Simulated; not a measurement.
Reactions of AlH7OSiSn (`[OH][Al]([SiH3])[SnH3]`).

Gas-phase electronic energies from the program, PBE0-D4/def2-TZVP geometries. CCSD(T)/CBS is the MP2 limit (def2-TZVPP, def2-QZVPP) plus CCSD(T) − MP2 in def2-TZVPP, frozen cores. This one scheme is used for every species. DFT in def2-TZVPP. def2 core potentials past Kr. For Se, Sn outer-core shells are correlated without core-valence functions, which leaves a few kJ/mol of doubt a bond. Scalar relativity is left out up to krypton. One conformer a species, not always the lowest.

```json
{"reaction": "`[OH][Al]([SiH3])[SnH3]` + HCl → `[OH][Al]([SiH3])[Cl]` + `[SnH4]`", "PBE0-D4 (eV)": "-1.25", "CCSD(T)/CBS(def2) (eV)": "-1.27"}
{"reaction": "`[OH][Al]([SiH3])[SnH3]` + `O[Si]1(F)CO1` → `O[Si]1([SnH3])CO1` + `[OH][Al]([F])[SiH3]`", "PBE0-D4 (eV)": "-0.25", "CCSD(T)/CBS(def2) (eV)": "-0.25"}
{"reaction": "`[OH][Al]([SiH3])[SnH3]` + `OC(F)(F)F` → `FC(F)(F)[O][SnH3]` + `[OH][AlH][SiH3]`", "PBE0-D4 (eV)": "0.23", "CCSD(T)/CBS(def2) (eV)": "0.07"}
{"reaction": "`[OH][Al]([SiH3])[SnH3]` + `C=NC(=N)S` → `N=[C](S)[SnH3]` + `C=[N][Al]([OH])[SiH3]`", "PBE0-D4 (eV)": "-0.11", "CCSD(T)/CBS(def2) (eV)": "-0.30"}
{"reaction": "`[OH][Al]([SiH3])[SnH3]` + `B[SiH2]Cl` → `[OH][AlH][SiH3]` + `B[SiH](Cl)[SnH3]`", "PBE0-D4 (eV)": "0.05", "CCSD(T)/CBS(def2) (eV)": "0.14"}
{"reaction": "`[OH][Al]([SiH3])[SnH3]` + `C[SeH]` → `C[Se][SnH3]` + `[OH][AlH][SiH3]`", "PBE0-D4 (eV)": "-0.21", "CCSD(T)/CBS(def2) (eV)": "-0.29"}
{"reaction": "`[OH][Al]([SiH3])[SnH3]` + CH₃SH → `C[S][SnH3]` + `[OH][AlH][SiH3]`", "PBE0-D4 (eV)": "-0.01", "CCSD(T)/CBS(def2) (eV)": "-0.08"}
{"reaction": "`[OH][Al]([SiH3])[SnH3]` + CH₃NH₂ → `[NH2][SnH3]` + `[CH3][Al]([OH])[SiH3]`", "PBE0-D4 (eV)": "-0.19", "CCSD(T)/CBS(def2) (eV)": "-0.31"}
{"reaction": "`[OH][Al]([SiH3])[SnH3]` + `NCBCl` → `[SiH3][Al]([Cl])[SnH3]` + `NCBO`", "PBE0-D4 (eV)": "-0.90", "CCSD(T)/CBS(def2) (eV)": "-0.87"}
{"reaction": "`[OH][Al]([SiH3])[SnH3]` + `C[SiH2]C=O` → `O=[CH][Al]([OH])[SiH3]` + `C[SiH2][SnH3]`", "PBE0-D4 (eV)": "0.25", "CCSD(T)/CBS(def2) (eV)": "0.23"}
```

Largest T1 diagnostic: 0.016, for `O=[CH][Al]([OH])[SiH3]`.

Wall times of runs on species here (2 to 11 atoms): PBE0-D4/def2-TZVPP single point (28 runs), 0.2 to 4.6 s each; MP2/def2-QZVPP single point (24 runs), 4.9 to 32 s each; PBE0-D4/def2-TZVP relaxation (28 runs), 0.65 s to 3 min each; PBE0-D4/def2-TZVP vibrational analysis (24 runs), 1.5 s to 3.1 min each. They ran on 2 to 4 threads of various AMD EPYC, Arm Neoverse and Intel Xeon processors (where recorded). Some hosts were shared with other jobs. The program was a development build.
